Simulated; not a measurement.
Fl, configuration [Rn] 5f13 6d10 7s2 7p3 (a chosen configuration; the ground configuration is not known).

Calculated with a radial shooting solver on a logarithmic mesh with Libxc functionals: Dirac Kohn-Sham, PBE, spin-unpolarised, spherical densities, point nucleus; open shells fill j = l - 1/2 first.

Energy parts (Ry):
total: -99916.1942
kinetic: 150533.9226
electron-nucleus: -284161.4083
Hartree: 35177.6296
exchange-correlation: -1466.3381

Orbitals (lengths in bohr, moments of r in powers of bohr; r(90%) holds 90 % of the orbital's charge):
[
 {"orbital": "1s1/2", "occ.": "2", "eigenvalue (Ry)": "-14919.31", "<r^2>": "0.0001293", "<r>": "0.009360", "r(90%)": "0.0180"},
 {"orbital": "2s1/2", "occ.": "2", "eigenvalue (Ry)": "-3061.336", "<r^2>": "0.001835", "<r>": "0.03848", "r(90%)": "0.0626"},
 {"orbital": "2p1/2", "occ.": "2", "eigenvalue (Ry)": "-2963.915", "<r^2>": "0.001181", "<r>": "0.02983", "r(90%)": "0.0527"},
 {"orbital": "2p3/2", "occ.": "4", "eigenvalue (Ry)": "-2074.051", "<r^2>": "0.002336", "<r>": "0.04370", "r(90%)": "0.0713"},
 {"orbital": "3s1/2", "occ.": "2", "eigenvalue (Ry)": "-823.5905", "<r^2>": "0.01225", "<r>": "0.1026", "r(90%)": "0.153"},
 {"orbital": "3p1/2", "occ.": "2", "eigenvalue (Ry)": "-781.1317", "<r^2>": "0.01074", "<r>": "0.09506", "r(90%)": "0.146"},
 {"orbital": "3p3/2", "occ.": "4", "eigenvalue (Ry)": "-565.0613", "<r^2>": "0.01675", "<r>": "0.1198", "r(90%)": "0.180"},
 {"orbital": "3d3/2", "occ.": "4", "eigenvalue (Ry)": "-507.2664", "<r^2>": "0.01223", "<r>": "0.1020", "r(90%)": "0.159"},
 {"orbital": "3d5/2", "occ.": "6", "eigenvalue (Ry)": "-471.5935", "<r^2>": "0.01373", "<r>": "0.1086", "r(90%)": "0.167"},
 {"orbital": "4s1/2", "occ.": "2", "eigenvalue (Ry)": "-238.0208", "<r^2>": "0.05521", "<r>": "0.2206", "r(90%)": "0.317"},
 {"orbital": "4p1/2", "occ.": "2", "eigenvalue (Ry)": "-218.1527", "<r^2>": "0.05375", "<r>": "0.2167", "r(90%)": "0.315"},
 {"orbital": "4p3/2", "occ.": "4", "eigenvalue (Ry)": "-156.2106", "<r^2>": "0.07782", "<r>": "0.2616", "r(90%)": "0.377"},
 {"orbital": "4d3/2", "occ.": "4", "eigenvalue (Ry)": "-127.9950", "<r^2>": "0.07360", "<r>": "0.2527", "r(90%)": "0.373"},
 {"orbital": "4d5/2", "occ.": "6", "eigenvalue (Ry)": "-118.2966", "<r^2>": "0.08031", "<r>": "0.2644", "r(90%)": "0.389"},
 {"orbital": "4f5/2", "occ.": "6", "eigenvalue (Ry)": "-81.33077", "<r^2>": "0.06831", "<r>": "0.2434", "r(90%)": "0.370"},
 {"orbital": "4f7/2", "occ.": "8", "eigenvalue (Ry)": "-78.46027", "<r^2>": "0.07123", "<r>": "0.2488", "r(90%)": "0.377"},
 {"orbital": "5s1/2", "occ.": "2", "eigenvalue (Ry)": "-63.56218", "<r^2>": "0.2121", "<r>": "0.4352", "r(90%)": "0.612"},
 {"orbital": "5p1/2", "occ.": "2", "eigenvalue (Ry)": "-54.81591", "<r^2>": "0.2206", "<r>": "0.4428", "r(90%)": "0.628"},
 {"orbital": "5p3/2", "occ.": "4", "eigenvalue (Ry)": "-36.81642", "<r^2>": "0.3145", "<r>": "0.5294", "r(90%)": "0.749"},
 {"orbital": "5d3/2", "occ.": "4", "eigenvalue (Ry)": "-24.84132", "<r^2>": "0.3511", "<r>": "0.5568", "r(90%)": "0.801"},
 {"orbital": "5d5/2", "occ.": "6", "eigenvalue (Ry)": "-22.34058", "<r^2>": "0.3830", "<r>": "0.5817", "r(90%)": "0.836"},
 {"orbital": "5f5/2", "occ.": "6", "eigenvalue (Ry)": "-8.10263", "<r^2>": "0.5040", "<r>": "0.6601", "r(90%)": "0.987"},
 {"orbital": "5f7/2", "occ.": "7", "eigenvalue (Ry)": "-7.54960", "<r^2>": "0.5273", "<r>": "0.6752", "r(90%)": "1.01"},
 {"orbital": "6s1/2", "occ.": "2", "eigenvalue (Ry)": "-12.49646", "<r^2>": "0.8501", "<r>": "0.8738", "r(90%)": "1.23"},
 {"orbital": "6p1/2", "occ.": "2", "eigenvalue (Ry)": "-9.28111", "<r^2>": "0.9646", "<r>": "0.9291", "r(90%)": "1.31"},
 {"orbital": "6p3/2", "occ.": "4", "eigenvalue (Ry)": "-5.24305", "<r^2>": "1.477", "<r>": "1.149", "r(90%)": "1.63"},
 {"orbital": "6d3/2", "occ.": "4", "eigenvalue (Ry)": "-1.64875", "<r^2>": "2.363", "<r>": "1.438", "r(90%)": "2.12"},
 {"orbital": "6d5/2", "occ.": "6", "eigenvalue (Ry)": "-1.30110", "<r^2>": "2.726", "<r>": "1.541", "r(90%)": "2.29"},
 {"orbital": "7s1/2", "occ.": "2", "eigenvalue (Ry)": "-1.22336", "<r^2>": "4.964", "<r>": "2.100", "r(90%)": "3.04"},
 {"orbital": "7p1/2", "occ.": "2", "eigenvalue (Ry)": "-0.52958", "<r^2>": "7.731", "<r>": "2.594", "r(90%)": "3.88"},
 {"orbital": "7p3/2", "occ.": "1", "eigenvalue (Ry)": "-0.18939", "<r^2>": "17.48", "<r>": "3.858", "r(90%)": "5.97"}
]

The highest occupied level is 7p3/2 at -2.577 eV. Summed over all electrons, <r^2> = 93.30 bohr^2, which gives a Langevin (diamagnetic) susceptibility term of -73.9 x 10^-6 cm^3/mol. The density falls to 0.001 e/bohr^3 at r = 4.71 bohr.

Cost: the calculation behind this took 0.27 s on one thread (processor not recorded).
